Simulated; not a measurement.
A set of 12 reactions (ligand exchange), with CCSD(T)/CBS values in kJ/mol:

| reaction | ΔE |
| --- | --- |
| `CS[SiH2][SiH3]` + `CC#CS` → `CC#CS[SiH3]` + `CS[SiH3]` | -56.1 |
| `B[SiH](C)CC` + `N[SiH2][SiH3]` → `BN[SiH2][SiH3]` + `CC[SiH2]C` | -168.5 |
| `CS[SiH2][SiH3]` + `BNC` → `BN(C)[SiH2][SiH3]` + CH₃SH | 22.5 |
| `BC(O)OBCl` + HBr → `ClBBr` + `BC(O)O` | 47.1 |
| `Cl[SiH2][ZnH]` + CH₃NH₂ → `C[NH][ZnH]` + `[SiH3]Cl` | 2.7 |
| `BC(O)OBCl` + CH₃NH₂ → `CNBCl` + `BC(O)O` | -20.9 |
| `C#[C][GeH2][NH2]` + `OBF` → `[NH2][GeH2][O]BF` + `C#C` | -24.2 |
| `FC[SiH2][SnH3]` + H–F → `[F][SnH3]` + `FC[SiH3]` | -21.3 |
| `[SiH3]C(Cl)Cl` + `CC[SiH2]O` → `CC[SiH2]O[SiH3]` + `ClCCl` | -115.2 |
| `OCB[SiH3]` + `CN[SiH3]` → `CN([SiH3])B[SiH3]` + CH₃OH | -145.2 |
| `CB(N)Cl` + `O[SiH3]` → `CB(Cl)O[SiH3]` + NH₃ | -14.0 |
| `O[Si@H](Cl)C[Si@@H](O)F` + H₂Se → `O[SiH](F)[SeH]` + `C[SiH](O)Cl` | -44.6 |

Gas-phase electronic energies from the program, PBE0-D4/def2-TZVP geometries. CCSD(T)/CBS adds triple-zeta CCSD(T) − MP2 to the extrapolated MP2 energy (def2 sets, frozen cores). This one scheme is used for every species. Functionals use def2-TZVPP. Elements past krypton have def2 core potentials. For Br, Ge, Se, Sn outer-core shells are correlated without core-valence functions, which leaves a few kJ/mol of doubt a bond. Scalar relativity is left out up to krypton. Each species was taken in one conformer, which may not be the lowest. Close contacts that the SMILES don't draw, and that count in the energies: O···B 1.70 Å in `BC(O)OBCl`; O···B 1.66 Å in `BC(O)O`.

Give the mean, mean absolute and largest difference (level minus CCSD(T)/CBS, kJ/mol) for: r2SCAN-D4, PBE0-D4, ωB97X-V, ωB97M-V, B2PLYP, PBE0, HF/def2-TZVPP, CCSD/def2-TZVPP, CCSD(T)/def2-TZVPP, HF/def2-QZVPP, MP2/def2-QZVPP, SCS-MP2/def2-QZVPP, MP2/CBS(def2), CCSD/CBS(def2). (Best estimate.)

The program gave:
```
             level  mean  mean absolute  largest
         r2SCAN-D4   0.4            3.1     -8.2
           PBE0-D4   4.4            5.8     14.2
           ωB97X-V   0.6            3.5    -13.2
           ωB97M-V   0.3            3.3     -8.5
            B2PLYP  -1.8            4.0    -14.1
              PBE0   4.4            6.9     14.2
     HF/def2-TZVPP  -2.7           11.4    -32.3
   CCSD/def2-TZVPP   0.2            2.5      5.6
CCSD(T)/def2-TZVPP  -0.1            2.0      4.7
     HF/def2-QZVPP  -3.6           12.3    -36.2
    MP2/def2-QZVPP  -2.9            3.8    -11.0
SCS-MP2/def2-QZVPP  -3.7            4.2    -10.8
     MP2/CBS(def2)  -2.6            4.0    -10.4
    CCSD/CBS(def2)   0.3            1.9      4.9
```

The largest T1 diagnostic in the set is 0.015, for `C[NH][ZnH]` (customary mark 0.02).

CCSD(T)/CBS is a level of theory with its own doubt, and the functionals carry their triple-zeta basis error, so these figures describe this set and don't rank the functionals.

Wall-clock times of runs on species here (2 to 16 atoms): PBE0-D4/def2-TZVPP single point (44 runs), 0.15 to 7.5 s each on 2 to 4 threads, plus one NVIDIA H100 GPU for 2 of the runs; B97M-V/def2-TZVPP single point (37 runs), 0.45 to 15 s each on 2 to 4 threads; wB97M-V/def2-TZVPP single point (44 runs), 0.55 to 19 s each on 2 to 4 threads, plus one NVIDIA H100 GPU for 2 of the runs; CCSD(T)/def2-QZVPP single point (12 runs), 0.75 to 87 s each on 2 to 4 threads, plus one NVIDIA H100 GPU for 2 of the runs; PBE0-D4/def2-TZVP relaxation (44 runs), 0.76 to 90 s each on 2 to 4 threads, plus one NVIDIA H100 GPU for 2 of the runs; PBE0-D4/def2-TZVP vibrational analysis (36 runs), 1.2 s to 4.5 min each on 2 to 4 threads. They ran on various AMD EPYC, Arm Neoverse and Intel Xeon processors (where recorded). Some hosts and some GPUs were shared with other jobs. The program was a development build.
